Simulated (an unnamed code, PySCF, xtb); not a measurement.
Stretching the Al1–H2 bond in CH5AlO (SMILES C[O][AlH2]) (multiplicity 1 held, fragments rigid). Energies count from the point at 1.571 Å.
Geometry at that point (charge 0, multiplicity 1):
```xyz
8

Al    -0.48448     0.89781     0.62601
H     -0.45267     1.21771     2.16386
H     -1.22107     1.77313    -0.46313
O      0.33969    -0.49209     0.13374
C      0.56151    -1.13057    -1.10068
H      0.08823    -0.60053    -1.93547
H      1.63509    -1.19352    -1.29911
H      0.16204    -2.14812    -1.07007
```

```csv
level,energy at R = 5.028 Å (kcal/mol),cost
GFN2-xTB,104.77,-
R-HF/3-21G,165.70,-
R-HF/6-31G*,164.64,-
U-HF/6-31G*,69.23,-
R-HF/cc-pV(T+d)Z,156.57,-
U-HF/cc-pV(T+d)Z,68.80,-
R-PBE/cc-pV(T+d)Z,108.77,×1
U-PBE/cc-pV(T+d)Z,83.02,-
R-r2SCAN/cc-pV(T+d)Z,117.84,×2
U-r2SCAN/cc-pV(T+d)Z,84.46,-
R-B3LYP/cc-pV(T+d)Z,119.93,×0.8
U-B3LYP/cc-pV(T+d)Z,87.66,-
R-wB97X-V/cc-pV(T+d)Z,146.36,×2
U-wB97X-V/cc-pV(T+d)Z,89.85,-
R-MP2/6-31G*,113.21,-
R-MP2/cc-pV(T+d)Z,121.47,-
U-MP2/cc-pV(T+d)Z,84.97,-
R-SCS-MP2/cc-pV(T+d)Z,115.35,-
U-SCS-MP2/cc-pV(T+d)Z,88.39,-
R-CCSD/cc-pV(T+d)Z,95.12,-
U-CCSD/cc-pV(T+d)Z,88.33,-
R-CCSD(T)/cc-pV(T+d)Z,79.39,×10
U-CCSD(T)/cc-pV(T+d)Z,88.27,-
"CASSCF(2,2)/cc-pV(T+d)Z",77.89,-
"SC-NEVPT2 on CASSCF(2,2)/cc-pV(T+d)Z",84.10,-
"FIC-NEVPT4(SD) on CASSCF(2,2)/cc-pV(T+d)Z",87.75,-
"FIC-MRCISD on CASSCF(2,2)/cc-pV(T+d)Z",86.29,-
"FIC-MRCISD+Q on CASSCF(2,2)/cc-pV(T+d)Z",88.29,-
```

The rows run from 68.80 (U-HF/cc-pV(T+d)Z) to 165.70 kcal/mol (R-HF/3-21G). In cc-pV(T+d)Z the value moves R-HF 156.57, R-MP2 121.47, R-CCSD 95.12, R-CCSD(T) 79.39, a shift of -77.18 from R-HF to R-CCSD(T). At this length restricted coupled cluster breaks down: R-CCSD ends too high and R-CCSD(T) too low beside FIC-MRCISD+Q (88.29) and U-CCSD(T) (88.27), a failure of the method on a closed-shell reference and not the bond's true energy. The 4 U-functionals in cc-pV(T+d)Z without D3 or D4 span 6.83, from U-PBE to U-wB97X-V.

R- and RO- levels are restricted; in cc, def2 and unpolarised 6-31G sets they are followed outwards from rest. U- levels take the lowest unrestricted solution at each point, which mixes spins at long bonds. Active spaces are followed from a long bond inwards. Curves can end on different states.

Correlated levels freeze the cores. Rows in 3-21G, 6-31G* carry no dispersion term and start afresh at each structure (6-31G* with six Cartesian d functions). MP2/6-31G* freezes PySCF's default core.

Doubts at one or more of the structures used: a restricted determinant that unrestricted orbitals would lower (R-HF/3-21G, R-HF/6-31G*, R-HF/cc-pV(T+d)Z, R-PBE/cc-pV(T+d)Z, R-r2SCAN/cc-pV(T+d)Z, R-B3LYP/cc-pV(T+d)Z, R-wB97X-V/cc-pV(T+d)Z, R-MP2/6-31G*, R-MP2/cc-pV(T+d)Z, R-SCS-MP2/cc-pV(T+d)Z, R-CCSD/cc-pV(T+d)Z, R-CCSD(T)/cc-pV(T+d)Z); a spin-contaminated determinant (U-HF/6-31G*, U-HF/cc-pV(T+d)Z, U-PBE/cc-pV(T+d)Z, U-r2SCAN/cc-pV(T+d)Z, U-B3LYP/cc-pV(T+d)Z, U-wB97X-V/cc-pV(T+d)Z, U-MP2/cc-pV(T+d)Z, U-SCS-MP2/cc-pV(T+d)Z, U-CCSD/cc-pV(T+d)Z, U-CCSD(T)/cc-pV(T+d)Z); other coupled-cluster roots lie near (R-CCSD/cc-pV(T+d)Z, R-CCSD(T)/cc-pV(T+d)Z); T1 above 0.05 (R-CCSD/cc-pV(T+d)Z, R-CCSD(T)/cc-pV(T+d)Z).

The values were computed with the unnamed code with Gaussian orbitals; PySCF for 3-21G rows, 6-31G* rows; xtb for the GFN methods. Each number belongs to the level named beside it. The GFN methods have no spin term and hold the electronic entropy of 300 K.

Costs are rough ratios of core time to R-PBE/cc-pV(T+d)Z (about 4 s over the structures, on one shared machine); a dash marks a level with no comparable run of its own.
